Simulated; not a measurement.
Hs17+, 91 electrons, occupied as [Rn] 5f5 (the NIST ground configuration).

Calculated with a radial shooting solver on a logarithmic mesh with Libxc functionals: Dirac Kohn-Sham, LDA (Slater exchange, Perdew-Wang correlation), spin-unpolarised, spherical densities, point nucleus; open shells are shared between the two j in proportion to 2j + 1.

Energy parts (hartree):
part                        energy
total                  -42842.3654
kinetic                 59865.8258
electron-nucleus      -116232.9341
Hartree                 14141.0738
exchange-correlation     -616.3308

Orbitals (lengths in bohr, moments of r in powers of bohr; <r^-3> diverges for s and p1/2):
| orbital | occ. | eigenvalue (hartree) | <r^-3> | small-component weight |
|---|---|---|---|---|
| 1s1/2 | 2 | -6422.145 | - | 1.90e-01 |
| 2s1/2 | 2 | -1293.545 | - | 4.63e-02 |
| 2p1/2 | 2 | -1252.391 | - | 4.64e-02 |
| 2p3/2 | 4 | -926.9597 | 64280 | 3.59e-02 |
| 3s1/2 | 2 | -353.3055 | - | 1.62e-02 |
| 3p1/2 | 2 | -334.9741 | - | 1.61e-02 |
| 3p3/2 | 4 | -256.8919 | 17160 | 1.30e-02 |
| 3d3/2 | 4 | -230.4829 | 3102 | 1.29e-02 |
| 3d5/2 | 6 | -216.5952 | 2131 | 1.22e-02 |
| 4s1/2 | 2 | -108.7900 | - | 6.25e-03 |
| 4p1/2 | 2 | -100.2518 | - | 6.14e-03 |
| 4p3/2 | 4 | -78.24979 | 4955 | 4.92e-03 |
| 4d3/2 | 4 | -65.57725 | 871.7 | 4.70e-03 |
| 4d5/2 | 6 | -61.89966 | 578.3 | 4.45e-03 |
| 4f5/2 | 6 | -45.25873 | 155.8 | 4.11e-03 |
| 4f7/2 | 8 | -44.18861 | 142.2 | 4.00e-03 |
| 5s1/2 | 2 | -37.26421 | - | 2.36e-03 |
| 5p1/2 | 2 | -33.55783 | - | 2.25e-03 |
| 5p3/2 | 4 | -27.18209 | 1448 | 1.80e-03 |
| 5d3/2 | 4 | -21.87727 | 233.8 | 1.59e-03 |
| 5d5/2 | 6 | -20.90735 | 153.7 | 1.51e-03 |
| 6s1/2 | 2 | -15.70154 | - | 8.66e-04 |
| 5f5/2 | 2.14286 | -14.54290 | 33.49 | 1.18e-03 |
| 5f7/2 | 2.85714 | -14.31752 | 30.43 | 1.14e-03 |
| 6p1/2 | 2 | -14.21847 | - | 8.01e-04 |
| 6p3/2 | 4 | -12.33065 | 438.6 | 6.58e-04 |
| 6d3/2 | 0 | -10.25750 | 67.73 | 5.61e-04 |
| 6d5/2 | 0 | -9.97512 | 45.30 | 5.39e-04 |
| 7s1/2 | 0 | -8.60819 | - | 4.01e-04 |

The highest occupied level is 6p3/2 at -335.53 eV. The density falls to 0.001 e/bohr^3 at r = 2.17 bohr.

Time and hardware: the run behind this took 0.29 s (wall time) on one thread (processor not recorded).
